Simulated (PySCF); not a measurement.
PySCF job for CH8FNSi2, SMILES N[C@H]([SiH3])[SiH2]F, PBE/def2-TZVP. The structure is a stationary point at PBE-D3(BJ)/def2-SVP. The structure was generated by enumeration; whether it is a known compound was not checked. Other conformers were not sampled.

```python
import numpy as np
from pyscf import gto, scf, dft, lo
from pyscf.data import radii
from pyscf.prop.polarizability import rks as pol

mol = gto.M(
    atom='''
    N    -0.09531503   -1.72432624    0.96087255
    C     0.25824155   -0.76434484   -0.09668090
    Si    1.79384782    0.25144443    0.38584678
    Si   -1.28229713    0.33120563   -0.13753144
    F    -1.24872272    1.35971452   -1.42274865
    H     0.71822212   -2.24990554    1.30510290
    H    -0.77360868   -2.41786819    0.62221564
    H     0.47655988   -1.19712883   -1.10746142
    H     2.16684221    1.16404293   -0.74789502
    H     1.53903764    1.05761048    1.62903660
    H     2.93316183   -0.69898671    0.66082298
    H    -1.37226314    1.15239947    1.11273040
    H    -2.49340141   -0.54834238   -0.29225132
    ''',
    basis='def2-TZVP',
    charge=0,
    spin=0,
    max_memory=1600,
    verbose=4,
)
mf = dft.RKS(mol, xc='pbe').density_fit(auxbasis='def2-universal-jkfit')
mf.grids.level = 3
mf.conv_tol = 1e-10
mf.max_cycle = 100
mf.kernel()
mf.analyze()

# [left out here: the lines that compute and print the populations, bond orders and multipoles]
```

Output:

```
PySCF version 2.14.0

[INPUT] verbose = 4
[INPUT] num. atoms = 13
[INPUT] num. electrons = 58
[INPUT] charge = 0
[INPUT] spin (= nelec alpha-beta = 2S) = 0
[INPUT] symmetry False subgroup None
[INPUT] Mole.unit = angstrom
[INPUT] Symbol           X                Y                Z      unit          X                Y                Z       unit  Magmom
[INPUT]  1 N     -0.095315030000  -1.724326240000   0.960872550000 AA   -0.180119302255  -3.258504343001   1.815785960112 Bohr   0.0
[INPUT]  2 C      0.258241550000  -0.764344840000  -0.096680900000 AA    0.488005803483  -1.444402412325  -0.182700422476 Bohr   0.0
[INPUT]  3 Si     1.793847820000   0.251444430000   0.385846780000 AA    3.389881088948   0.475161108247   0.729144740245 Bohr   0.0
[INPUT]  4 Si    -1.282297130000   0.331205630000  -0.137531440000 AA   -2.423190386016   0.625887931614  -0.259896755117 Bohr   0.0
[INPUT]  5 F     -1.248722720000   1.359714520000  -1.422748650000 AA   -2.359743946322   2.569488050394  -2.688605292595 Bohr   0.0
[INPUT]  6 H      0.718222120000  -2.249905540000   1.305102900000 AA    1.357243103405  -4.251705276742   2.466287045376 Bohr   0.0
[INPUT]  7 H     -0.773608680000  -2.417868190000   0.622215640000 AA   -1.461908532786  -4.569108684398   1.175817150021 Bohr   0.0
[INPUT]  8 H      0.476559880000  -1.197128830000  -1.107461420000 AA    0.900567655156  -2.262245624521  -2.092798777322 Bohr   0.0
[INPUT]  9 H      2.166842210000   1.164042930000  -0.747895020000 AA    4.094738332047   2.199722334936  -1.413316757726 Bohr   0.0
[INPUT] 10 H      1.539037640000   1.057610480000   1.629036600000 AA    2.908359634997   1.998594153670   3.078433020893 Bohr   0.0
[INPUT] 11 H      2.933161830000  -0.698986710000   0.660822980000 AA    5.542872537728  -1.320893446611   1.248774449019 Bohr   0.0
[INPUT] 12 H     -1.372263140000   1.152399470000   1.112730400000 AA   -2.593201505436   2.177719384394   2.102755706478 Bohr   0.0
[...]
MO #187 energy= 4.91663707740753   occ= 0
MO #188 energy= 4.95668365902482   occ= 0
MO #189 energy= 5.03053153284048   occ= 0
MO #190 energy= 5.09398159412968   occ= 0
MO #191 energy= 5.35269707262587   occ= 0
MO #192 energy= 5.6256299173648    occ= 0
MO #193 energy= 6.01043798365161   occ= 0
MO #194 energy= 6.054141555578     occ= 0
MO #195 energy= 6.07485533223326   occ= 0
MO #196 energy= 6.11203726501277   occ= 0
MO #197 energy= 6.32972604664565   occ= 0
MO #198 energy= 6.36441098936132   occ= 0
MO #199 energy= 6.74280110225108   occ= 0
MO #200 energy= 6.744568024318     occ= 0
MO #201 energy= 6.75798080428045   occ= 0
MO #202 energy= 6.76216709094943   occ= 0
MO #203 energy= 6.78959997456165   occ= 0
MO #204 energy= 6.81536636457097   occ= 0
MO #205 energy= 7.04920625906463   occ= 0
MO #206 energy= 8.16525050638268   occ= 0
MO #207 energy= 8.17101063129748   occ= 0
MO #208 energy= 8.40230638106375   occ= 0
MO #209 energy= 8.42577030273872   occ= 0
MO #210 energy= 8.57535067828326   occ= 0
MO #211 energy= 10.8862508984702   occ= 0
MO #212 energy= 11.1761155777918   occ= 0
MO #213 energy= 21.9389122036614   occ= 0
MO #214 energy= 31.5457819833326   occ= 0
MO #215 energy= 56.4590041230922   occ= 0
 ** Mulliken pop on meta-lowdin orthogonal AOs  **
 ** Mulliken pop  **
pop of  0 N 1s            1.99989
pop of  0 N 2s            1.34919
pop of  0 N 3s            0.00508
pop of  0 N 4s            0.00072
pop of  0 N 5s            0.00006
pop of  0 N 2px           1.30158
pop of  0 N 2py           1.29912
pop of  0 N 2pz           1.49123
pop of  0 N 3px           0.00507
pop of  0 N 3py           0.00597
pop of  0 N 3pz           0.01644
pop of  0 N 4px           0.00064
pop of  0 N 4py           0.00067
pop of  0 N 4pz           0.00140
pop of  0 N 3dxy          0.00165
pop of  0 N 3dyz          0.00213
pop of  0 N 3dz^2         0.00162
pop of  0 N 3dxz          0.00162
pop of  0 N 3dx2-y2       0.00060
pop of  0 N 4dxy          0.00015
pop of  0 N 4dyz          0.00012
pop of  0 N 4dz^2         0.00006
pop of  0 N 4dxz          0.00009
pop of  0 N 4dx2-y2       0.00007
pop of  0 N 4f-3          0.00027
pop of  0 N 4f-2          0.00054
pop of  0 N 4f-1          0.00021
pop of  0 N 4f+0          0.00012
pop of  0 N 4f+1          0.00007
pop of  0 N 4f+2          0.00011
pop of  0 N 4f+3          0.00006
pop of  1 C 1s            1.99986
pop of  1 C 2s            1.08529
pop of  1 C 3s            0.00115
pop of  1 C 4s            0.00342
pop of  1 C 5s            0.00037
pop of  1 C 2px           1.22472
pop of  1 C 2py           1.07865
pop of  1 C 2pz           1.02815
pop of  1 C 3px           0.00131
pop of  1 C 3py           0.00211
pop of  1 C 3pz           0.00212
pop of  1 C 4px           0.00121
pop of  1 C 4py           0.00105
pop of  1 C 4pz           0.00051
pop of  1 C 3dxy          0.00129
pop of  1 C 3dyz          0.00121
pop of  1 C 3dz^2         0.00321
pop of  1 C 3dxz          0.00118
pop of  1 C 3dx2-y2       0.00124
pop of  1 C 4dxy          0.00013
pop of  1 C 4dyz          0.00039
pop of  1 C 4dz^2         0.00030
pop of  1 C 4dxz          0.00019
pop of  1 C 4dx2-y2       0.00041
pop of  1 C 4f-3          0.00048
pop of  1 C 4f-2          0.00022
pop of  1 C 4f-1          0.00076
pop of  1 C 4f+0          0.00023
pop of  1 C 4f+1          0.00012
pop of  1 C 4f+2          0.00004
pop of  1 C 4f+3          0.00006
pop of  2 Si 1s           1.99998
pop of  2 Si 2s           1.99956
pop of  2 Si 3s           1.10269
pop of  2 Si 4s           0.00325
pop of  2 Si 5s           0.00025
pop of  2 Si 2px          1.99978
pop of  2 Si 2py          1.99978
pop of  2 Si 2pz          1.99978
pop of  2 Si 3px          0.75336
pop of  2 Si 3py          0.82051
pop of  2 Si 3pz          0.85085
pop of  2 Si 4px          0.00700
pop of  2 Si 4py          0.00706
pop of  2 Si 4pz          0.00764
pop of  2 Si 5px          0.00085
pop of  2 Si 5py          0.00075
pop of  2 Si 5pz          0.00047
pop of  2 Si 6px          0.00011
pop of  2 Si 6py          0.00008
pop of  2 Si 6pz          0.00007
pop of  2 Si 3dxy         0.00634
pop of  2 Si 3dyz         0.00721
pop of  2 Si 3dz^2        0.00543
pop of  2 Si 3dxz         0.00201
pop of  2 Si 3dx2-y2      0.00269
pop of  2 Si 4dxy         0.00217
pop of  2 Si 4dyz         0.00236
pop of  2 Si 4dz^2        0.00113
pop of  2 Si 4dxz         0.00083
pop of  2 Si 4dx2-y2      0.00101
pop of  2 Si 4f-3         0.00053
pop of  2 Si 4f-2         0.00043
pop of  2 Si 4f-1         0.00097
pop of  2 Si 4f+0         0.00012
pop of  2 Si 4f+1         0.00021
pop of  2 Si 4f+2         0.00014
pop of  2 Si 4f+3         0.00012
pop of  3 Si 1s           1.99998
pop of  3 Si 2s           1.99957
pop of  3 Si 3s           1.03742
pop of  3 Si 4s           0.00632
pop of  3 Si 5s           0.00039
pop of  3 Si 2px          1.99980
pop of  3 Si 2py          1.99979
pop of  3 Si 2pz          1.99979
pop of  3 Si 3px          0.76208
pop of  3 Si 3py          0.64011
pop of  3 Si 3pz          0.58245
pop of  3 Si 4px          0.00846
pop of  3 Si 4py          0.01122
pop of  3 Si 4pz          0.01291
pop of  3 Si 5px          0.00081
pop of  3 Si 5py          0.00134
pop of  3 Si 5pz          0.00120
pop of  3 Si 6px          0.00013
pop of  3 Si 6py          0.00013
pop of  3 Si 6pz          0.00013
pop of  3 Si 3dxy         0.01037
pop of  3 Si 3dyz         0.00847
pop of  3 Si 3dz^2        0.01447
pop of  3 Si 3dxz         0.00656
pop of  3 Si 3dx2-y2      0.00585
pop of  3 Si 4dxy         0.00282
pop of  3 Si 4dyz         0.00418
pop of  3 Si 4dz^2        0.00219
pop of  3 Si 4dxz         0.00090
pop of  3 Si 4dx2-y2      0.00183
pop of  3 Si 4f-3         0.00051
pop of  3 Si 4f-2         0.00054
pop of  3 Si 4f-1         0.00132
pop of  3 Si 4f+0         0.00053
pop of  3 Si 4f+1         0.00023
pop of  3 Si 4f+2         0.00037
pop of  3 Si 4f+3         0.00034
pop of  4 F 1s            1.99995
pop of  4 F 2s            1.85359
pop of  4 F 3s            0.00206
pop of  4 F 4s            0.00047
pop of  4 F 5s            0.00005
pop of  4 F 2px           1.92401
pop of  4 F 2py           1.86595
pop of  4 F 2pz           1.82945
pop of  4 F 3px           0.00250
pop of  4 F 3py           0.00194
pop of  4 F 3pz           0.00144
pop of  4 F 4px           0.00011
pop of  4 F 4py           0.00040
pop of  4 F 4pz           0.00062
pop of  4 F 3dxy          0.00062
pop of  4 F 3dyz          0.00296
pop of  4 F 3dz^2         0.00180
pop of  4 F 3dxz          0.00099
pop of  4 F 3dx2-y2       0.00088
pop of  4 F 4dxy          0.00009
pop of  4 F 4dyz          0.00056
pop of  4 F 4dz^2         0.00030
pop of  4 F 4dxz          0.00016
pop of  4 F 4dx2-y2       0.00016
pop of  4 F 4f-3          0.00001
pop of  4 F 4f-2          0.00003
pop of  4 F 4f-1          0.00010
pop of  4 F 4f+0          0.00003
pop of  4 F 4f+1          0.00001
pop of  4 F 4f+2          0.00006
pop of  4 F 4f+3          0.00001
pop of  5 H 1s            0.76781
pop of  5 H 2s            0.00475
pop of  5 H 3s            0.00374
pop of  5 H 2px           0.00059
pop of  5 H 2py           0.00066
pop of  5 H 2pz           0.00140
pop of  6 H 1s            0.76564
pop of  6 H 2s            0.00471
pop of  6 H 3s            0.00377
pop of  6 H 2px           0.00084
pop of  6 H 2py           0.00068
pop of  6 H 2pz           0.00110
pop of  7 H 1s            0.88177
pop of  7 H 2s            0.00389
pop of  7 H 3s            0.00259
pop of  7 H 2px           0.00023
pop of  7 H 2py           0.00046
pop of  7 H 2pz           0.00046
pop of  8 H 1s            1.06034
pop of  8 H 2s            0.00338
pop of  8 H 3s            0.00046
pop of  8 H 2px           0.00019
pop of  8 H 2py           0.00118
pop of  8 H 2pz           0.00178
pop of  9 H 1s            1.06603
pop of  9 H 2s            0.00326
pop of  9 H 3s            0.00055
pop of  9 H 2px           0.00015
pop of  9 H 2py           0.00087
pop of  9 H 2pz           0.00215
pop of  10 H 1s           1.07483
pop of  10 H 2s           0.00267
pop of  10 H 3s           0.00064
pop of  10 H 2px          0.00171
pop of  10 H 2py          0.00119
pop of  10 H 2pz          0.00010
pop of  11 H 1s           1.08678
pop of  11 H 2s           0.00376
pop of  11 H 3s           0.00090
pop of  11 H 2px          0.00008
pop of  11 H 2py          0.00145
pop of  11 H 2pz          0.00262
pop of  12 H 1s           1.09719
pop of  12 H 2s           0.00326
pop of  12 H 3s           0.00105
pop of  12 H 2px          0.00250
pop of  12 H 2py          0.00124
pop of  12 H 2pz          0.00024
 [note: PySCF takes these on meta-Lowdin orbitals]
 ** Mulliken atomic charges  **
charge of    0N =     -0.48655
charge of    1C =     -0.44141
charge of    2Si =      0.41244
charge of    3Si =      0.87449
charge of    4F =     -0.49132
charge of    5H =      0.22106
charge of    6H =      0.22325
charge of    7H =      0.11059
charge of    8H =     -0.06734
charge of    9H =     -0.07301
charge of   10H =     -0.08114
charge of   11H =     -0.09559
charge of   12H =     -0.10548
Dipole moment(X, Y, Z, Debye):  0.65023, -2.40618,  0.28082
Mulliken charges [-0.4972 -0.1371  0.0903  0.4432 -0.3154  0.2215  0.2228  0.1055 -0.0099
 -0.0105 -0.0285 -0.0326 -0.0521] spin [0. 0. 0. 0. 0. 0. 0. 0. 0. 0. 0. 0. 0.]
lowdin charges [-0.1425 -0.5592  0.2317  0.1768 -0.0225  0.1533  0.1571  0.1435 -0.0211
 -0.0231 -0.0299 -0.0283 -0.0359] spin [0. 0. 0. 0. 0. 0. 0. 0. 0. 0. 0. 0. 0.]
meta_lowdin charges [-0.4865 -0.4414  0.4124  0.8745 -0.4913  0.2211  0.2233  0.1106 -0.0673
 -0.073  -0.0811 -0.0956 -0.1055] spin [0. 0. 0. 0. 0. 0. 0. 0. 0. 0. 0. 0. 0.]
IAO charges [-0.5644 -0.5602  0.5452  1.0281 -0.526   0.2522  0.2548  0.1352 -0.0941
 -0.0995 -0.1072 -0.1275 -0.1366] spin [0. 0. 0. 0. 0. 0. 0. 0. 0. 0. 0. 0. 0.]
bond order N1-C2: Mayer 0.896, Wiberg (Lowdin) 1.416
bond order N1-Si3: Mayer 0.046, Wiberg (Lowdin) 0.145
bond order C2-Si3: Mayer 0.976, Wiberg (Lowdin) 1.143
bond order N1-Si4: Mayer 0.120, Wiberg (Lowdin) 0.237
bond order C2-Si4: Mayer 0.953, Wiberg (Lowdin) 1.102
bond order Si3-Si4: Mayer 0.072, Wiberg (Lowdin) 0.198
bond order Si4-F5: Mayer 1.092, Wiberg (Lowdin) 1.688
bond order N1-H6: Mayer 0.910, Wiberg (Lowdin) 0.942
bond order N1-H7: Mayer 0.916, Wiberg (Lowdin) 0.941
bond order C2-H8: Mayer 0.897, Wiberg (Lowdin) 0.815
bond order Si3-H9: Mayer 0.947, Wiberg (Lowdin) 0.946
bond order Si3-H10: Mayer 0.946, Wiberg (Lowdin) 0.948
bond order Si3-H11: Mayer 0.933, Wiberg (Lowdin) 0.942
bond order Si4-H12: Mayer 0.927, Wiberg (Lowdin) 0.925
bond order Si4-H13: Mayer 0.917, Wiberg (Lowdin) 0.920
dipole / D [ 0.6502 -2.4062  0.2808] traceless quadrupole (Buckingham) / D A [[-0.637   1.1244 -0.6864]
 [ 1.1244  5.5014  2.5376]
 [-0.6864  2.5376 -4.8645]]
ESP charges [-0.8486 -0.0423  0.1234  0.4156 -0.2587  0.3663  0.3461  0.101  -0.0298
 -0.0145 -0.0443 -0.0488 -0.0654]
Isotropic polarizability 76.2215215453
Polarizability anisotropy 16.3271585677
 [note: in bohr^3; PySCF takes this anisotropy from the diagonal elements in the input frame only. The off-diagonal elements (xy 1.13, xz 2.86, yz -2.55) are left out, so the rotationally invariant anisotropy is larger]
```

The run converged.

Cost: about 2.2 core-minutes (a rough figure).
